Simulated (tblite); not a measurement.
Compound: C4H9OPS.
Atom-mapped SMILES: `[CH2:1]=[CH:2][P@H:3](=[O:4])[CH2:5][S:6][CH3:7]` (hydrogens: H8, H9 on C1; H10 on C2; H11 on P3; H12, H13 on C5; H14, H15, H16 on C7)

Cartesian coordinates in Å at the GFN2-xTB level; atoms count from 1:
```xyz
16
C4H9OPS angstrom
C     -3.0509   -0.3591   -0.0503
C     -2.0559   -0.1710   -0.9013
P     -0.3827   -0.6361   -0.4006
O     -0.2862   -1.2653    0.9172
C      0.6519    0.8697   -0.6087
S      2.3996    0.3569   -0.6046
C      2.6544    0.1247    1.1742
H     -2.8500   -0.7963    0.9156
H     -4.0740   -0.1025   -0.2730
H     -2.1940    0.2560   -1.8835
H      0.0849   -1.4264   -1.4488
H      0.4662    1.3450   -1.5698
H      0.4781    1.5794    0.2024
H      2.5733    1.0859    1.6749
H      3.6567   -0.2739    1.2910
H      1.9210   -0.5781    1.5539
```

Calculated harmonic vibrations of the isolated species, GFN2-xTB (tblite), most abundant isotopes, no scaling. The method is semi-empirical: single wavenumbers can be off by several per cent or more. Modes of hydrogen on phosphorus can be 10 to 20 % off. One conformer, not necessarily the lowest.

Harmonic wavenumbers (cm⁻¹): 41.5, 73.5, 107.8, 130.9, 160.3, 183.2, 225.3, 261.1, 327.9, 447.0, 526.7, 690.4, 693.0, 730.7, 736.7, 765.3, 880.1, 912.3, 924.4, 953.6, 955.4, 986.7, 1011.9, 1050.1, 1133.1, 1225.9, 1275.9, 1316.6, 1372.4, 1376.6, 1439.0, 1444.5, 1655.8, 2296.2, 2948.7, 3002.5, 3021.1, 3056.2, 3065.1, 3066.2, 3083.9, 3115.2.

A = 4343, B = 958.9, C = 854.9 MHz; mass 136.011 u (most abundant isotopes); point group C1, symmetry number 1.

Question: Zero-point energy?

Answer: ½Σν̃ = 26335 cm⁻¹ = 315.04 kJ/mol.

Question: Entropy at 298.15 K, 1 bar (ideal gas, RRHO, classical rotation)?

Answer: Translation 170.13, rotation 120.88, vibration 121.74: S = 412.8 J/(mol K).

Question: And Cp and H(298.15 K) − H(0)?

Answer: Cp = 149.77 J/(mol K), of which vibrations give 116.51 (their classical limit is 42 R = 349.2); H(298.15 K) − H(0) = 28.46 kJ/mol without the zero-point energy, 18.55 from vibrations.

Question: How do the functions run with temperature in this model?

Answer: 
```json
{"T (K)": "50", "S (J/(mol K))": "245.8", "Cp (J/(mol K))": "57.1", "H − H(0) (kJ/mol)": "2.13", "G − H(0) (kJ/mol)": "-10.16", "ln q(vib)": "0.58"}
{"T (K)": "100", "S (J/(mol K))": "293.5", "Cp (J/(mol K))": "81.4", "H − H(0) (kJ/mol)": "5.64", "G − H(0) (kJ/mol)": "-23.71", "ln q(vib)": "1.88"}
{"T (K)": "373.15", "S (J/(mol K))": "449.2", "Cp (J/(mol K))": "175.4", "H − H(0) (kJ/mol)": "40.67", "G − H(0) (kJ/mol)": "-126.94", "ln q(vib)": "9.02"}
{"T (K)": "500", "S (J/(mol K))": "505.8", "Cp (J/(mol K))": "211.8", "H − H(0) (kJ/mol)": "65.34", "G − H(0) (kJ/mol)": "-187.57", "ln q(vib)": "12.05"}
{"T (K)": "750", "S (J/(mol K))": "601.8", "Cp (J/(mol K))": "261.2", "H − H(0) (kJ/mol)": "124.95", "G − H(0) (kJ/mol)": "-326.41", "ln q(vib)": "17.65"}
{"T (K)": "1000", "S (J/(mol K))": "681.7", "Cp (J/(mol K))": "293.3", "H − H(0) (kJ/mol)": "194.52", "G − H(0) (kJ/mol)": "-487.13", "ln q(vib)": "22.75"}
```

q(vib) and H(0) count from the zero-point level.

Question: Which modes carry the vibrational entropy at 298.15 K?

Answer: 41.5 cm⁻¹: 21.70; 73.5 cm⁻¹: 16.98; 107.8 cm⁻¹: 13.84; 130.9 cm⁻¹: 12.27; 160.3 cm⁻¹: 10.65; 183.2 cm⁻¹: 9.60 J/(mol K); the other 36 give 36.70 together.

Hindered rotation and anharmonicity are outside this model. Other conformers, if any are populated, would add a mixing term that is left out. The structure is chiral; the term R ln 2 for an equal mix with its mirror image is left out.
